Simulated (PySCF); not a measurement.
Working with the constants of MdH

UHF-MP2 constants of MdH, triplet, about 13.0 electrons in the 5f shell (Mulliken), real f orbitals that mix terms (Md cc-pVDZ-X2C, H cc-pVDZ-DK; spin-free X2C with a Gaussian nucleus (PySCF 2.14); masses 258.0984 and 1.0078 u):

| Quantity | Value |
| --- | --- |
| ωe | 1234.7 cm⁻¹ |
| ωexe | 21.5 cm⁻¹ |
| Be | 4.019 cm⁻¹ |
| αe | 0.0928 cm⁻¹ |
| D (centrifugal) | 0.000170 cm⁻¹ |

Q: Give the vibrational terms G(v) and spacings up to v = 3.

A: G(v) = ωe(v+½) − ωexe(v+½)².

```
v  G(v) (cm⁻¹)  G(v) − G(v−1)  Bv (cm⁻¹)
0          612                     3.973
1         1804           1192      3.880
2         2952           1149      3.787
3         4058           1106      3.694
```

Correlated steps freeze 34 core orbitals. Spin–orbit coupling is left out, which matters for elements this heavy, above all for dissociation energies. The state is the lowest single determinant that the PBE0 search found; with open d or f shells the true ground state can be another one.
